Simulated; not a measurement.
Polarisability of the thorium ion Th5+, [Hg] 6p5, at imaginary frequency. Calculated with a radial shooting solver on a logarithmic mesh with Libxc functionals: scalar-relativistic Kohn-Sham, LDA (Slater exchange, VWN5 correlation), spin-polarised, spherical densities, finite nucleus; open shells are filled with parallel spins first (spin-orbit coupling, left out, can overturn this in heavy ions); Fermi nuclear charge, rms radius 5.7848 fm. Response by self-consistent Sternheimer equations with the Hartree and adiabatic LDA kernel, the relativistic mass of each level held fixed and spin-orbit coupling left out.

w (hartree)  alpha1(iw) (bohr^3)
0.00266                    6.257
0.0143                     6.256
0.0360                     6.251
0.0697                     6.236
0.118                      6.197
0.186                      6.110
0.280                      5.934
0.413                      5.601
0.605                      5.022
0.892                      4.135
1.35                       3.014
2.12                       1.901
3.59                       1.011
6.94                      0.4046
17.5                     0.09750

Static values: alpha1 = 6.257 bohr^3 (0.9272 angstrom^3; uncoupled 10.47). C6 = 39.73, triple-dipole C9 = 176.3 atomic units. One-pole (London) frequency 4 C6 / (3 alpha1^2) = 1.353 hartree, against 2.463 for minus the highest occupied eigenvalue.

Timing: the calculation behind this took 1.6 s of wall time on one thread (processor not recorded).
